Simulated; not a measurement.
Species: the magnesium ion Mg8+. Configuration: [He] 2s2 (the NIST ground configuration).

Calculated with a radial shooting solver on a logarithmic mesh with Libxc functionals: scalar-relativistic Kohn-Sham, PBE, spin-polarised, spherical densities, finite nucleus; Fermi nuclear charge, rms radius 3.057 fm.

Energy parts (hartree):
part                      energy
total                 -162.29726
kinetic                162.77153
electron-nucleus      -342.29706
Hartree                 26.50068
exchange-correlation    -9.27240

Orbitals (lengths in bohr, moments of r in powers of bohr; <r^-3> diverges for s and p1/2; r(90%) holds 90 % of the orbital's charge):
| orbital | occ. | eigenvalue (hartree) | <r> | <r^-3> | <1/r> | r(90%) |
|---|---|---|---|---|---|---|
| 1s | 2 | -57.80063 | 0.1297 | - | 11.68 | 0.232 |
| 2s | 2 | -11.37905 | 0.5718 | - | 2.582 | 0.876 |
| 2p | 0 | -10.52369 | 0.5037 | 44.96 | 2.512 | 0.813 |
| 3s | 0 | -4.47170 | 1.374 | - | 1.068 | 1.99 |
| 3d | 0 | -4.01844 | 1.161 | 1.921 | 1.012 | 1.76 |

The highest occupied level is 2s at -309.64 eV. For comparison, the ionisation energy in NIST's Atomic Spectra Database is 327.99 eV (semi-empirical). In exact Kohn-Sham theory the highest level is minus the ionisation energy, but local and semilocal functionals leave it too shallow, through self-interaction and a potential that decays too fast; potentials with the right tail come closer. Summed over all electrons, <r^2> = 0.8107 bohr^2, which gives a Langevin (diamagnetic) susceptibility term of -0.642 x 10^-6 cm^3/mol. The density falls to 0.001 e/bohr^3 at r = 1.47 bohr.

Run time: the calculation behind this took 0.07 s of wall time on one thread (processor not recorded).
